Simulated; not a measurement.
`B[CH](Cl)[GaH2]`. Total charge 0; spin multiplicity 1.

```xyz
9

B     0.541   -1.282    0.178
C    -0.021   -0.103    0.879
Cl    0.973    1.397    1.121
Ga   -0.563    0.939   -0.821
H    -0.175   -2.239    0.087
H     1.608   -1.254   -0.358
H    -0.843   -0.086    1.584
H    -1.845    1.786   -0.579
H     0.324    0.841   -2.091
```

Q: List the harmonic frequencies (cm⁻¹, unscaled) at PBE0-D4/def2-TZVP. (An estimate is asked.)

A: Computed: 138, 165, 287, 333, 418, 450, 546, 581, 612, 721, 822, 896, 956, 1097, 1189, 1297, 2015, 2038, 2575, 2668, 3209.

Q: Is this a minimum?

A: Yes, all 21 modes are real.

Q: Give the ideal-gas thermochemistry at 298.15 K and 1 bar (rigid rotor, harmonic oscillator; point group C1, symmetry number 1).

A: Zero-point energy 137.7 kJ/mol; H(298) − E = 156.8 kJ/mol; entropy 332.4 J/(mol·K), of which translation 169.8, rotation 112.0, vibration 50.6; G(298) − E = 57.7 kJ/mol.

Q: And at 400, 500, 600, 800 and 1000 K?

A: 
| T (K) | H − E (kJ/mol) | S (J/mol/K) | G − E (kJ/mol) |
| --- | --- | --- | --- |
| 400 | 168.0 | 364.7 | 22.1 |
| 500 | 180.6 | 392.8 | -15.8 |
| 600 | 194.5 | 418.0 | -56.3 |
| 800 | 224.9 | 461.6 | -144.4 |
| 1000 | 258.0 | 498.5 | -240.5 |

Wall times of runs on this molecule (9 atoms): PBE0-D4/def2-TZVP relaxation, 2.3 min; PBE0-D4/def2-TZVP vibrational analysis, 4.1 min. They ran on 4 threads (processor not recorded). The program was a development build.
